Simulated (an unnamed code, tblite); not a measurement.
Forces on fac-La(acnac)3 (C15H24LaN3O3) at its PBE-D4/def2-SVP geometry. Charge 0, multiplicity 1.

In the def2 sets La takes a core potential; there is no spin–orbit coupling. The xTB rows come from tblite. Single mean-field runs in def2-TZVP are fitted with def2-universal-jkfit.

GFN1-xTB (tblite), largest force 1.14 eV/Å:

```xyz
46
positions Å, forces eV/Å
C    -1.803    0.105    3.231    0.425    0.108   -0.770
C    -1.906    0.475    4.695    0.042    0.211    0.591
C    -2.734   -0.779    2.669    0.043    0.088    0.043
C    -2.784   -1.193    1.300    0.441    0.296   -0.241
C    -3.968   -2.062    0.915   -0.323   -0.240   -0.123
C     3.615   -0.181    0.755   -0.879    0.095   -0.059
C     4.947    0.457    1.087    0.503    0.358    0.161
C     3.566   -1.526    0.361    0.010    0.087    0.061
C     2.385   -2.270    0.050   -0.426    0.390    0.094
C     2.589   -3.748   -0.230    0.041   -0.411   -0.080
C    -0.609    3.219   -1.714    0.255   -0.713    0.457
C    -0.881    4.708   -1.710   -0.087    0.622    0.107
C    -0.763    2.487   -2.900    0.040    0.067    0.075
C    -0.511    1.088   -3.065    0.186   -0.161    0.530
C    -0.632    0.557   -4.482   -0.025   -0.165   -0.386
La    0.233    0.613    0.445    0.133    0.339    0.244
N    -1.893   -0.846    0.384   -0.830   -0.245    0.739
N     1.165   -1.754    0.020    1.022   -0.493    0.101
N    -0.166    0.272   -2.080   -0.216    0.685   -0.882
O    -0.836    0.657    2.578   -0.561   -0.447    0.192
O     2.581    0.583    0.870    0.446   -0.570   -0.176
O    -0.234    2.713   -0.587   -0.245    0.073   -0.699
H    -2.743   -0.029    5.212    0.419    0.235   -0.307
H    -0.955    0.220    5.207   -0.495    0.074   -0.326
H    -2.028    1.574    4.791    0.028   -0.589   -0.131
H    -3.521   -1.167    3.331    0.348    0.165   -0.323
H    -4.092   -2.903    1.626    0.151    0.429   -0.356
H    -3.857   -2.475   -0.107   -0.014    0.236    0.508
H    -4.907   -1.470    0.951    0.541   -0.237   -0.040
H    -2.155   -1.233   -0.534   -0.143   -0.063    0.215
H     5.803   -0.233    0.961   -0.475    0.324    0.050
H     5.099    1.349    0.444   -0.126   -0.519    0.289
H     4.929    0.825    2.135   -0.049   -0.264   -0.554
H     4.519   -2.072    0.318   -0.449    0.227    0.014
H     3.404   -3.906   -0.966   -0.442    0.155    0.338
H     1.666   -4.224   -0.617    0.440    0.282    0.203
H     2.890   -4.278    0.698   -0.206    0.339   -0.440
H     0.472   -2.486   -0.192    0.258   -0.060   -0.003
H    -1.212    5.093   -2.693    0.173   -0.245    0.493
H    -1.655    4.940   -0.949    0.385   -0.199   -0.424
H     0.037    5.250   -1.398   -0.453   -0.362   -0.203
H    -1.073    3.041   -3.796    0.146   -0.275    0.395
H    -1.574    0.897   -4.957    0.444   -0.179    0.322
H    -0.603   -0.551   -4.508   -0.005    0.557    0.062
H     0.201    0.940   -5.108   -0.386   -0.198    0.403
H    -0.006   -0.678   -2.443   -0.085    0.193   -0.163
```

GFN2-xTB (tblite), largest force 0.97 eV/Å:

```
C 0.306 -0.061 -0.885
C 0.006 0.183 0.551
C 0.045 0.046 -0.141
C 0.415 0.379 0.049
C -0.332 -0.234 0.023
C -0.918 -0.116 -0.159
C 0.483 0.301 0.151
C -0.154 0.000 0.028
C -0.163 0.516 0.171
C 0.176 -0.359 -0.075
C 0.208 -0.868 0.286
C -0.081 0.579 0.064
C 0.081 -0.117 0.066
C 0.143 0.139 0.530
C -0.079 -0.029 -0.397
La -0.283 -0.752 -0.544
N -0.685 -0.210 0.585
N 0.822 -0.419 0.076
N -0.177 0.539 -0.730
O -0.412 -0.220 0.397
O 0.548 -0.274 -0.038
O -0.197 0.329 -0.479
H 0.480 0.270 -0.362
H -0.548 0.099 -0.321
H 0.033 -0.636 -0.094
H 0.440 0.205 -0.421
H 0.133 0.480 -0.398
H -0.040 0.247 0.558
H 0.581 -0.281 -0.036
H 0.081 0.127 0.260
H -0.553 0.367 0.058
H -0.105 -0.551 0.334
H -0.011 -0.264 -0.600
H -0.578 0.280 0.015
H -0.480 0.144 0.394
H 0.494 0.285 0.222
H -0.210 0.356 -0.497
H 0.191 0.219 0.073
H 0.203 -0.289 0.564
H 0.423 -0.177 -0.463
H -0.510 -0.349 -0.217
H 0.187 -0.360 0.498
H 0.511 -0.195 0.328
H -0.006 0.610 0.041
H -0.439 -0.216 0.422
H -0.029 0.278 0.116
```

PBE-D4/def2-TZVP (unnamed code), largest force 0.31 eV/Å:

```
C -0.147 -0.131 -0.098
C 0.035 0.079 0.180
C 0.022 0.037 0.031
C 0.079 0.063 0.040
C -0.161 -0.101 -0.027
C -0.018 -0.209 -0.058
C 0.147 0.139 0.057
C 0.014 0.045 0.023
C -0.003 0.109 0.027
C 0.049 -0.185 -0.025
C -0.014 -0.119 -0.181
C -0.022 0.199 0.062
C 0.010 0.039 0.034
C 0.007 0.051 0.098
C -0.013 -0.044 -0.186
La -0.011 -0.050 -0.038
N -0.242 -0.145 0.024
N 0.133 -0.246 -0.033
N -0.049 -0.005 -0.279
O -0.105 -0.042 0.123
O 0.156 -0.058 0.003
O -0.047 0.107 -0.119
H 0.212 0.119 -0.159
H -0.246 0.050 -0.137
H 0.020 -0.284 -0.038
H 0.220 0.108 -0.185
H 0.046 0.216 -0.178
H -0.019 0.117 0.271
H 0.247 -0.143 -0.014
H 0.035 0.072 0.183
H -0.246 0.165 0.027
H -0.042 -0.248 0.158
H -0.003 -0.114 -0.276
H -0.267 0.152 0.012
H -0.210 0.053 0.183
H 0.240 0.137 0.105
H -0.085 0.143 -0.233
H 0.145 0.128 0.046
H 0.091 -0.128 0.252
H 0.195 -0.071 -0.211
H -0.236 -0.156 -0.094
H 0.087 -0.155 0.250
H 0.235 -0.085 0.135
H -0.005 0.295 0.019
H -0.207 -0.100 0.170
H -0.026 0.193 0.055
```

Wall-clock times with 46 atoms in the input: PBE-D4/def2-TZVP single point in the unnamed code, 16 s on one NVIDIA H100 GPU, with 2 threads of AMD EPYC 7R13. The hosts and some GPUs were shared, so the times are rough. The unnamed code was a development build.
